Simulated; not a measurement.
Reactions of C₄H₆F₂ (`CC(F)=C(C)F`).

Isolated molecules relaxed with PBE0-D4/def2-TZVP; ΔE leaves out vibrations. CCSD(T)/CBS adds triple-zeta CCSD(T) − MP2 to the extrapolated MP2 energy (def2 sets, frozen cores). This one scheme is used for every species, atoms too. Double bonds are as drawn, so ΔE can hold a change between cis and trans. DFT in def2-TZVPP. Open shells (•) are unrestricted, without spin–orbit coupling. Spin–orbit coupling would lower the free atoms: a little for C, F. def2 core potentials past Kr. Bonds to Br, Sn, Zn are less sure, by a few kJ/mol each and by 10 to 20 or more in all where they break to atoms, as the def2 sets lack core-valence functions. Scalar relativity is left out up to krypton. One conformer a species, not always the lowest.

| reaction | CCSD(T)/CBS(def2) (kJ/mol) |
| --- | --- |
| `C/C(F)=C(/C)F` + `N[SiH](O)Br` → `CO[SiH](N)Br` + `C/C(F)=C\F` | ? |
| `C/C(F)=C(/C)F` + `S[CH2][ZnH]` → `CS[CH2][ZnH]` + `C/C(F)=C\F` | 28 |
| `C/C(F)=C(/C)F` + `[CH3][Sn][OH]` → `C[O][Sn][CH3]` + `C/C(F)=C\F` | 83 |
| `C/C(F)=C(/C)F` + H–F → `CC(F)=C(F)F` + CH₄ | 61 |
| `C/C(F)=C(/C)F` → `CC/C(F)=C\F` | 26 |
| `C/C(F)=C(/C)F` + H₂ → `C/C(F)=C\F` + CH₄ | -42 |
| `C/C(F)=C(/C)F` → `C/C(F)=C\F` + `[CH2]` (triplet) | 461 |
| `C/C(F)=C(/C)F` → `C/C=C/C(F)F` | ? |
| `C/C(F)=C(/C)F` → 4 C• + 2 F• + 6 H• | 4918 |
| `C/C(F)=C(/C)F` + H₂ → `C/C=C(/C)F` + H–F | ? |

(1) Fill in the missing values. (Estimate.)

Largest T1 diagnostic: 0.017, for `C[O][Sn][CH3]`.

Results:

(1) The program gave: `C/C(F)=C(/C)F` + `N[SiH](O)Br` → `CO[SiH](N)Br` + `C/C(F)=C\F`: +82.0 kJ/mol; `C/C(F)=C(/C)F` → `C/C=C/C(F)F`: -15.1 kJ/mol; `C/C(F)=C(/C)F` + H₂ → `C/C=C(/C)F` + H–F: -106.6 kJ/mol.

Wall-clock times of runs on species here (2 to 12 atoms): PBE0-D4/def2-TZVPP single point (16 runs), 0.05 to 7.5 s each on 2 to 4 threads; PBE0-D4/def2-TZVP vibrational analysis (15 runs), 0.15 s to 3.1 min each on 2 to 4 threads, plus one NVIDIA H100 GPU for one of the runs. They ran on various AMD EPYC, Arm Neoverse and Intel Xeon processors (where recorded). Some hosts and some GPUs were shared, and the program was a development build.
